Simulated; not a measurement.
Reaction (substitution at a C–N bond): `CCNCF` + `OB[SiH3]` → `FCOB[SiH3]` + `CCN`

Calculated with an electronic-structure code (gas phase, PBE0-D4/def2-TZVP geometries, no zero-point term in ΔE). CCSD(T)/CBS adds triple-zeta CCSD(T) − MP2 to the extrapolated MP2 energy (def2 sets, frozen cores). DFT in def2-TZVPP. B3LYP here is the variant with VWN-RPA as its local correlation; programs differ in this. HSE06 is defined as in plane-wave codes. One conformer a species, not always the lowest.

`CCNCF`:

```xyz
13

C     0.321    0.781    1.334
C     0.118    0.929   -0.161
N     0.452   -0.288   -0.890
C    -0.362   -1.407   -0.686
F    -1.705   -1.205   -1.069
H     1.337    0.448    1.555
H     0.154    1.739    1.830
H    -0.378    0.066    1.773
H     0.782    1.712   -0.536
H    -0.910    1.257   -0.364
H     0.585   -0.105   -1.874
H    -0.395   -1.679    0.370
H     0.001   -2.247   -1.282
```

`OB[SiH3]`:

Z-matrix (Å, degrees):
```
Si
B 1 2.027
H 1 1.492 2 109.6
H 1 1.488 2 113.7 3 -121.5
H 1 1.492 2 109.6 3 117.0
O 2 1.350 1 119.4 3 121.3
H 2 1.206 1 121.4 3 -58.6
H 6 0.962 2 113.7 1 -180.0
```

`FCOB[SiH3]`:

Z-matrix (Å, degrees):
```
C
O 1 1.391
F 1 1.366 2 109.6
H 1 1.091 2 107.9 3 -117.7
H 1 1.094 2 111.3 3 119.1
B 2 1.356 1 121.8 3 -70.4
Si 6 2.034 2 126.5 1 -1.4
H 6 1.200 2 114.0 1 177.7
H 7 1.490 6 108.0 2 107.5
H 7 1.490 6 115.5 2 -13.7
H 7 1.489 6 109.1 2 -135.7
```

`CCN`:

Cartesian coordinates in Å:
```
C -0.922 0.190 0.515
C 0.371 -0.518 0.138
N 1.152 0.110 -0.915
H -1.452 -0.341 1.311
H -1.594 0.261 -0.346
H -0.722 1.207 0.866
H 0.150 -1.543 -0.177
H 1.012 -0.608 1.021
H 1.404 1.056 -0.650
H 0.602 0.186 -1.763
```

```csv
level,ΔE (kJ/mol),difference from CCSD(T)/CBS
LDA (SPW92),40.5,5.1
PBE-D4,37.0,1.6
revPBE-D4,36.6,1.2
BLYP-D4,35.1,-0.3
r2SCAN-D4,34.5,-0.9
B97M-V,32.9,-2.5
B3LYP-D4,34.5,-0.9
r2SCANh-D4,34.5,-0.9
HSE06-D4,35.9,0.5
BHLYP-D4,32.4,-3.0
CAM-B3LYP-D4,35.1,-0.3
ωB97X-V,34.3,-1.1
ωB97M-V,34.9,-0.5
PBE-QIDH,36.3,0.9
revPBE,36.2,0.8
BLYP,35.6,0.2
r2SCAN,34.5,-0.9
PBE0,36.2,0.8
B3LYP,35.1,-0.3
r2SCANh,34.5,-0.9
r2SCAN0,34.5,-0.9
HSE06,36.2,0.8
BHLYP,33.3,-2.1
LC-ωPBE,37.3,1.9
RPA@PBE/def2-TZVPP,31.7,-3.7
HF/def2-SVP,31.7,-3.7
MP2/def2-SVP,40.8,5.4
CCSD/def2-SVP,36.7,1.3
CCSD(T)/def2-SVP,36.6,1.2
HF/def2-TZVPP,27.3,-8.1
MP2/def2-TZVPP,38.2,2.8
SCS-MP2/def2-TZVPP,35.1,-0.3
CCSD/def2-TZVPP,33.5,-1.9
CCSD(T)/def2-TZVPP,33.9,-1.5
HF/def2-QZVPP,27.0,-8.4
MP2/def2-QZVPP,38.9,3.5
SCS-MP2/def2-QZVPP,36.0,0.6
HF/CBS(def2),27.0,-8.4
MP2/CBS(def2),39.7,4.3
CCSD/CBS(def2),35.0,-0.4
CCSD(T)/CBS,35.4,0
```

(1) What do rigid-rotor, harmonic-oscillator terms from PBE0-D4/def2-TZVP frequencies (298.15 K, 1 bar) make of the CCSD(T)/CBS value? (Estimate.)

Largest T1 diagnostic among the species: 0.014.

Answers

(1) Computed: ΔZPE = -1.1 kJ/mol, ΔH = +34.7 kJ/mol, ΔS = 2 J/(mol·K), ΔG = +34.1 kJ/mol. Modes under 50 cm⁻¹ make the entropy rough.

In def2-TZVPP, CCSD(T) changes the Hartree–Fock value by +6.6 kJ/mol (the triples alone add +0.4 kJ/mol) and MP2 changes it by +10.9 kJ/mol. Leaving LDA and LC-ωPBE aside and taking each functional with its dispersion term where it has one, the values spread over 4.6 kJ/mol, from BHLYP-D4 to PBE-D4. LDA lies +3.3 kJ/mol from PBE without D4.

CCSD(T)/CBS has its own doubt, a few kJ/mol and more with outer-core shells, so smaller differences from it don't rank the levels.

Wall-clock times of runs on species here (8 to 13 atoms): revPBE-D4/def2-TZVPP single point (4 runs), 0.9 to 1.6 s each; LC-wPBE/def2-TZVPP single point (3 runs), 1.8 to 3.7 s each; r2SCANh-D4/def2-TZVPP single point (4 runs), 1.8 to 3.5 s each; r2SCAN-D4/def2-TZVPP single point (4 runs), 2 to 4.7 s each; MP2/def2-QZVPP single point (4 runs), 8.5 to 40 s each; PBE0-D4/def2-TZVP vibrational analysis (4 runs), 47 s to 2.7 min each. They ran on 2 to 4 threads of Arm Neoverse V1 or virtual AMD Turin (where recorded). Some hosts were shared, so the times are rough. The program was a development build.
